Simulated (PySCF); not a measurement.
## Correlation energy of At⁷⁰⁺ (astatine, charge +70)

[Ne] 3s2 3p3, high-spin 4S determinant. Calculation: PySCF 2.14, in an even-tempered Gaussian basis (17 s from 23 bohr⁻², ratio 2.5; 12 p from 30 bohr⁻², ratio 2.5; 4 d from 110 bohr⁻², ratio 2.7; 4 f from 170 bohr⁻², ratio 2.7); the spin-free X2C one-electron Hamiltonian (Gaussian nucleus). Frozen: 1s2; 13 electrons correlated; the 17 highest virtual orbitals of each spin left out.

```json
{"level": "CCSD", "correlation energy (mhartree)": "-587.66"}
{"level": "(T)", "correlation energy (mhartree)": "-0.34"}
{"level": "CCSD(T)", "correlation energy (mhartree)": "-588.00"}
```

Diagnostics: T1 = 9.0e-05, D1 = 0.0003, largest double amplitude 0.012.

**Question.** Is a single reference adequate?

**Answer.** Yes, within this model without spin-orbit coupling: T1 lies below 0.03 and no double amplitude reaches 0.07.

At this charge the one-electron X2C treatment keeps the bare 1/r₁₂, with no two-electron picture change or Breit term. The effect here is smaller than on the frozen 1s shell; and a scalar Hamiltonian misses the large spin-orbit splitting of the p shells, which matters for ns² → np² pairs.

Spin-orbit coupling is strong in this species, so the high-spin LS determinant is a model state.
